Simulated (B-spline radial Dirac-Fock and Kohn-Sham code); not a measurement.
The computed values come from a radial finite-basis atomic code: ΔSCF Dirac-Fock with Breit, self-energy and vacuum polarisation, finite nucleus, configuration average. Correlation and solid-state effects are left out.

Q: Identify the element and charge state from the binding energies below (tabulated ground configuration; the least bound level is included).

```csv
level,binding energy (eV)
K,89952.4
L2,19028.0
L3,16957.4
M1,7502.6
M2,7244.4
M3,6720.6
"M4,5",6328.2
```

A: Tl⁶⁰⁺: Z = 81 with 21 electrons, [Ar] 3d3. The hydrogen-like estimate √(E/Ry) = 81.3 for the K level lies 0.3 above Z (screening lowers it, relativity raises it); the outermost level, at 6328.2 eV, fixes the charge.

Q: Identify the element and charge state from the binding energies below (tabulated ground configuration; the least bound level is included).

```csv
level,binding energy (eV)
K,132743.3
L1,28928.1
L2,28074.9
M2,10104.6
M3,8943.2
M5,8158.6
N1,5203.4
```

A: Cm⁶⁷⁺: Z = 96 with 29 electrons, [Ar] 3d10 4s1. The hydrogen-like estimate √(E/Ry) = 98.8 for the K level lies 2.8 above Z (screening lowers it, relativity raises it); the outermost level, at 5203.4 eV, fixes the charge.

Q: An atom or ion in its tabulated ground configuration has these computed binding energies (the last is its least bound level). Which is it?

```
level  binding energy (eV)
   2s               4435.7
2p1/2               4151.1
2p3/2               3977.5
   3s               1295.3
3p1/2               1181.8
3p3/2               1148.6
   3d                952.4
```

A: Ag²⁰⁺: Z = 47 with 27 electrons, [Ar] 3d9.

Q: An atom or ion in its tabulated ground configuration has these computed binding energies (the last is its least bound level). Which is it?

```
level  binding energy (eV)
   1s              85288.3
   2s              17037.7
2p3/2              14472.2
   3s               5672.2
3p3/2               4946.7
4p1/2               2495.5
4p3/2               2353.3
```

A: Hg⁴⁴⁺: Z = 80 with 36 electrons, [Ar] 3d10 4s2 4p6. The hydrogen-like estimate √(E/Ry) = 79.2 for the K level lies 0.8 below Z (screening lowers it, relativity raises it); the outermost level, at 2353.3 eV, fixes the charge.

Q: Identify the element and charge state from the binding energies below (tabulated ground configuration; the least bound level is included).

| level | binding energy (eV) |
| --- | --- |
| 1s | 58905.1 |
| 3s | 3575.6 |
| 3p1/2 | 3363.7 |
| 3d3/2 | 2811.5 |
| 3d5/2 | 2768.6 |
| 4s | 1616.5 |
| 4p | 1486.9 |

A: Er³⁴⁺: Z = 68 with 34 electrons, [Ar] 3d10 4s2 4p4. The hydrogen-like estimate √(E/Ry) = 65.8 for the K level lies 2.2 below Z (screening lowers it, relativity raises it); the outermost level, at 1486.9 eV, fixes the charge.
